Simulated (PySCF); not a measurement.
Isomers of C4H6N2O.

All values: PBE0/pcSseg-1 (PySCF) at GFN2-xTB geometries, gas phase, one conformer each.

Question: Rank by dipole moment, highest first.
A. `[CH3:1][CH2:2][c:3]1[n:4][cH:5][n:6][o:7]1` with C1–C2–C3–N4 -93°
B. `[CH3:1][CH2:2][c:3]1[n:4][n:5][cH:6][o:7]1` with C1–C2–C3–N4 93°
C. `[H]/[N:4]=[C:3](\[CH:2]=[CH2:1])[C:5]([NH2:6])=[O:7]` with C1–C2–C3–N4 -2°, C2–C3–C5–N6 -179°
D. `[CH3:1][O:2][c:3]1[cH:4][n:5][cH:6][nH:7]1` with C1–O2–C3–C4 0°
E. `[H]/[N:1]=[CH:2]/[CH:3]=[CH:4]/[NH:5][CH:6]=[O:7]` with N1–C2–C3–C4 180°, C3–C4–N5–C6 180°, C4–N5–C6–O7 0°

Answer: B (3.56 D), D (3.21 D), C (2.68 D), A (2.09 D), E (1.64 D).

Question: Rank by HOMO energy, highest first.
A. `[CH3:1][CH2:2][c:3]1[n:4][cH:5][n:6][o:7]1` with C1–C2–C3–N4 -93°
B. `[H]/[N:4]=[C:3](\[CH:2]=[CH2:1])[C:5]([NH2:6])=[O:7]` with C1–C2–C3–N4 -2°, C2–C3–C5–N6 -179°
C. `CC1=NN=C(C)O1`
D. `[CH3:1][CH2:2][c:3]1[n:4][n:5][cH:6][o:7]1` with C1–C2–C3–N4 93°
E. `[CH3:1][O:2][c:3]1[cH:4][n:5][cH:6][nH:7]1` with C1–O2–C3–C4 0°
F. `[H]/[N:1]=[CH:2]/[CH:3]=[CH:4]/[NH:5][CH:6]=[O:7]` with N1–C2–C3–C4 180°, C3–C4–N5–C6 180°, C4–N5–C6–O7 0°

Answer: E (-6.05 eV), F (-6.89 eV), B (-7.37 eV), C (-7.59 eV), D (-7.90 eV), A (-8.29 eV).

Question: Rank by HOMO–LUMO gap, highest first.
A. `[H]/[N:4]=[C:3](\[CH:2]=[CH2:1])[C:5]([NH2:6])=[O:7]` with C1–C2–C3–N4 -2°, C2–C3–C5–N6 -179°
B. `[CH3:1][CH2:2][c:3]1[n:4][cH:5][n:6][o:7]1` with C1–C2–C3–N4 -93°
C. `[CH3:1][O:2][c:3]1[cH:4][n:5][cH:6][nH:7]1` with C1–O2–C3–C4 0°
D. `Cc1nnc(C)o1`
E. `[H]/[N:1]=[CH:2]/[CH:3]=[CH:4]/[NH:5][CH:6]=[O:7]` with N1–C2–C3–C4 180°, C3–C4–N5–C6 180°, C4–N5–C6–O7 0°

Answer: B (7.64 eV), D (7.44 eV), C (7.14 eV), E (5.53 eV), A (5.21 eV).

All values together:

| SMILES | μ (D) | HOMO (eV) | LUMO (eV) | lowest IAO charge (e) | highest IAO charge (e) | lowest Hirshfeld charge (e) | highest Hirshfeld charge (e) |
| --- | --- | --- | --- | --- | --- | --- | --- |
| [H]/N=C(\C=C)C(N)=O | 2.68 | -7.37 | -2.16 | -0.497 (O) | +0.419 (C) | -0.285 (O) | +0.163 (C) |
| [H]/N=C/C=C/NC=O | 1.64 | -6.89 | -1.35 | -0.454 (N/O) | +0.310 (C) | -0.263 (O) | +0.151 (H) |
| Cc1nnc(C)o1 | 3.64 | -7.59 | -0.14 | -0.446 (C) | +0.289 (C) | -0.164 (N) | +0.129 (C) |
| CCc1nnco1 | 3.56 | -7.90 | -0.37 | -0.414 (C) | +0.287 (C) | -0.157 (N) | +0.136 (C) |
| COc1cnc[nH]1 | 3.21 | -6.05 | 1.09 | -0.334 (O) | +0.297 (H) | -0.215 (N) | +0.159 (H) |
| CCc1ncno1 | 2.09 | -8.29 | -0.65 | -0.413 (C) | +0.325 (C) | -0.208 (N) | +0.152 (C) |

Conformers: `[H]/[N:4]=[C:3](\[CH:2]=[CH2:1])[C:5]([NH2:6])=[O:7]` with C1–C2–C3–N4 -2°, C2–C3–C5–N6 -179°; `[H]/[N:1]=[CH:2]/[CH:3]=[CH:4]/[NH:5][CH:6]=[O:7]` with N1–C2–C3–C4 180°, C3–C4–N5–C6 180°, C4–N5–C6–O7 0°; `[CH3:1][CH2:2][c:3]1[n:4][n:5][cH:6][o:7]1` with C1–C2–C3–N4 93°; `[CH3:1][O:2][c:3]1[cH:4][n:5][cH:6][nH:7]1` with C1–O2–C3–C4 0°; `[CH3:1][CH2:2][c:3]1[n:4][cH:5][n:6][o:7]1` with C1–C2–C3–N4 -93°.

Cost: 6 timed runs behind this (PBE0/pcSseg-1 NMR shielding; inputs of 13 atoms) took 16 to 53 s of wall time each (median 28 s), on one thread of various Arm Neoverse and Intel Xeon processors (where recorded). Some hosts were shared with other jobs, which can slow a run.
